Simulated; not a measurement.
Reactions of H6NOSbSi, SMILES `N[SiH](O)[SbH2]`.

Gas-phase electronic energies from the program, PBE0-D4/def2-TZVP geometries. CCSD(T)/CBS adds triple-zeta CCSD(T) − MP2 to the extrapolated MP2 energy (def2 sets, frozen cores). This one scheme is used for every species. DFT in def2-TZVPP. def2 core potentials past Kr. For Br, Ge, Sb outer-core shells are correlated without core-valence functions, which leaves a few kJ/mol of doubt a bond. Scalar relativity is left out up to krypton. Each species was taken in one conformer, which may not be the lowest.

| reaction | MP2/CBS(def2) (kJ/mol) | r2SCAN-D4 (kJ/mol) | HF/CBS(def2) (kJ/mol) | CCSD(T)/CBS(def2) (kJ/mol) |
| --- | --- | --- | --- | --- |
| `N[SiH](O)[SbH2]` + `C#[C][GeH2][Cl]` → `N[SiH](O)Cl` + `C#[C][GeH2][SbH2]` | -75 | -71 | -68 | -71 |
| `N[SiH](O)[SbH2]` + `N[SiH](O)Cl` → `N[Si@H](Cl)O[Si@@H](N)O` + `[SbH3]` | -102 | -109 | -137 | -108 |
| `N[SiH](O)[SbH2]` + `OBS[SiH3]` → `O[BH][SbH2]` + `N[SiH](O)S[SiH3]` | 16 | 21 | 11 | 17 |
| `N[SiH](O)[SbH2]` → `N[Si]O` + `[SbH3]` | 181 | 169 | 143 | 163 |
| `N[SiH](O)[SbH2]` → `N[SiH2][SbH][OH]` | 120 | 120 | 123 | 117 |
| `N[SiH](O)[SbH2]` + `N[SiH2]CCl` → `ClC[SiH2][SbH2]` + `N[SiH](N)O` | -30 | -28 | -26 | -30 |
| `N[SiH](O)[SbH2]` → `[OH][SbH2]` + `N[SiH]` | 322 | 312 | 286 | 300 |
| `N[SiH](O)[SbH2]` + `CBr` → `N[SiH](O)CBr` + `[SbH3]` | 32 | 26 | 23 | 27 |
| `N[SiH](O)[SbH2]` + `C=NBC` → `C=N[SiH](N)O` + `C[BH][SbH2]` | 72 | 88 | 51 | 72 |
| `N[SiH](O)[SbH2]` + CH₄ → `C[SiH](O)[SbH2]` + NH₃ | 67 | 68 | 74 | 65 |

Largest T1 diagnostic: 0.015, for `N[SiH]`.

Wall times of runs on species here (4 to 14 atoms): PBE0-D4/def2-TZVPP single point (24 runs), 0.25 to 6 s each on 2 to 4 threads, plus one NVIDIA H100 GPU for one of the runs; PBE0-D4/def2-TZVP vibrational analysis (18 runs), 1.7 s to 2.8 min each on 2 to 4 threads. They ran on various AMD EPYC, Arm Neoverse and Intel Xeon processors (where recorded). Some hosts and some GPUs were shared, and the program was a development build.
